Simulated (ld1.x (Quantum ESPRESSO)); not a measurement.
# What the settings do to the TM potential of Am (Z = 95)

Base potential:

Am, norm-conserving Troullier–Martins (Kleinman–Bylander form), made with ld1.x (Quantum ESPRESSO) 7.5 (LDA (PZ), fully relativistic). Core [Xe] 4f14 5d10, reference 5f7 6s2 6p6 6d0 7s1.75 7p0.25. Waves: 6s (bound): rc 2.15 bohr; 6p (bound): rc 2.60 bohr; 6d (bound, empty): rc 4.00 bohr; 5f (bound): rc 1.65 bohr. Local part: all-electron potential smoothed inside 2.70 bohr (lloc = -2). Core correction: none.

Open shells are filled in proportion to 2j + 1 (rel_dist='average').

Occupied shells without a wave of their own: 7p, 7s. They enter only through the test configuration that unscreens the potential.

All-electron outer shells of the reference configuration (LDA (PZ), scalar-relativistic, ld1.x):

```tsv
shell	level (eV)	outermost node (bohr)	outermost maximum (bohr)
5p	-233.16	0.39	0.67
5d	-111.61	0.41	0.75
6s	-51.50	0.73	1.26
6p	-23.45	0.83	1.52
7s	-4.35	1.66	3.39
5f	-3.10	0.41	0.96
6d	-1.67	1.01	2.45
7p	-1.23	2.14	5.06
```

Cutoffs, loose and tight: the cutoffs (Ry, on a coarse ladder) from which the occupation-weighted sum of valence levels, in a spherical-Bessel basis at the reference potential, stays within 10 and 1 mRy of its value at 400 Ry. They do not see the model core or the augmentation charge, which bear on the density cutoff. Test errors are all-electron minus pseudo excitation energies from the reference, over the configurations 5f7 6s2 6p6 6d0 7s2 7p0; 5f7 6s2 6p6 6d0 7s1 7p0; 5f7 6s2 6p6 6d0 7s0 7p0; 5f6 6s2 6p6 6d1 7s2 7p0; 5f7 6s2 6p6 6d0.5 7s1.5 7p0; 5f8 6s2 6p6 6d0 7s0 7p0; 5f7 6s2 6p6 6d0 7s0 7p1. A dash means not determined; rows that change the core or the reference have their own tests. The largest error is taken over the tests solved by every variant that gives reliable tests at all: 5f7 6s2 6p6 6d0 7s0 7p1; 5f7 6s2 6p6 6d0 7s2 7p0; 5f7 6s2 6p6 6d0.5 7s1.5 7p0; 5f8 6s2 6p6 6d0 7s0 7p0.

Cutoffs are not given where the Bessel-basis levels miss the radial ones by over 6 mRy, ghosts where they miss by over 20 mRy; a channel whose overlap is not positive is not tested.

```csv
change,outcome,bound ghosts,largest test error (meV)
base,generated,not determined,-156
"all radii scaled by about 0.78 (s 1.68, p 2.02, d 3.12, f 1.28 bohr); local potential all-electron potential smoothed inside 2.10 bohr (lloc = -2)",failed: run_pseudo: Errors in PS-KS equation,–,–
"all radii scaled by about 0.85 (s 1.82, p 2.20, d 3.38, f 1.40 bohr); local potential all-electron potential smoothed inside 2.28 bohr (lloc = -2)",failed: run_pseudo: Errors in PS-KS equation,–,–
"all radii scaled by about 0.90 (s 1.94, p 2.34, d 3.60, f 1.48 bohr); local potential all-electron potential smoothed inside 2.42 bohr (lloc = -2)","generated, misses its reference levels by 0.50 eV",not determined,-1228
"all radii scaled by about 1.09 (s 2.34, p 2.82, d 4.36, f 1.80 bohr); local potential all-electron potential smoothed inside 2.94 bohr (lloc = -2)","generated, misses its reference levels by 0.19 eV",not determined,+391
"all radii scaled by about 1.12 (s 2.42, p 2.92, d 4.50, f 1.86 bohr); local potential all-electron potential smoothed inside 3.04 bohr (lloc = -2)",failed: run_pseudo: Errors in PS-KS equation,–,–
"all radii scaled by about 1.31 (s 2.82, p 3.40, d 5.24, f 2.16 bohr); local potential all-electron potential smoothed inside 3.54 bohr (lloc = -2)","generated, misses its reference levels by 0.84 eV",not determined,+1786
"all radii scaled by about 1.37 (s 2.94, p 3.56, d 5.48, f 2.26 bohr); local potential all-electron potential smoothed inside 3.70 bohr (lloc = -2)","generated, misses its reference levels by 0.92 eV",not determined,+1959
```

Task: What comes out with this change to the base: all radii scaled by about 1.23 (s 2.64, p 3.20, d 4.92, f 2.02 bohr); local potential all-electron potential smoothed inside 3.32 bohr (lloc = -2)?

Result: outcome: generated, misses its reference levels by 0.59 eV; bound ghosts: not determined; largest test error (meV): +1261.

Reading the sweep of the scale of all radii (base = 1) (base included, trends over the rows without a ghost): The generation fails at 0.78, 0.85, 1.12.

Cost: 9 timed runs behind this (3 unconverged or failed) lasted 1.2 to 4.7 s of wall time each (median 4.4 s), on one thread (processor not recorded).
